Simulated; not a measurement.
Results of a calculation; reference values are marked as such.
The sulfur ion S1.75+, 14.25 electrons, occupied as [Ne] 3s2 3p(up 1.25, down 1) (fractional occupations, a model configuration).

Code: a radial shooting solver on a logarithmic mesh with Libxc functionals. Model: scalar-relativistic Kohn-Sham, r2SCAN, spin-polarised, spherical densities, finite nucleus; meta-GGA in the generalised Kohn-Sham scheme; Fermi nuclear charge, rms radius 3.2611 fm.

Energy parts (eV):
| part | energy |
|---|---|
| total | -10834.479 |
| kinetic | 10877.256 |
| electron-nucleus | -25534.553 |
| Hartree | 4502.947 |
| exchange-correlation | -680.129 |

Orbitals (lengths in bohr, moments of r in powers of bohr):
orbital	occ.	eigenvalue (eV)	<r^4>
1s up	1	-2442.111	0.0004138
1s down	1	-2442.052	0.0004138
2s up	1	-238.7246	0.1326
2s down	1	-238.6867	0.1324
2p up	3	-181.4959	0.1275
2p down	3	-181.4245	0.1273
3s up	1	-37.1857	13.83
3s down	1	-36.7808	13.93
3p up	1.25	-25.3306	23.43
3p down	1	-24.9450	23.75

The highest occupied level is 3p down at -24.945 eV. The spin density at the nucleus is 0.01675 e/bohr^3 (1s -0.04192, 2s 0.03561, 3s 0.02306).

Run time: the calculation behind this took 0.16 s of wall time on one thread (processor not recorded).
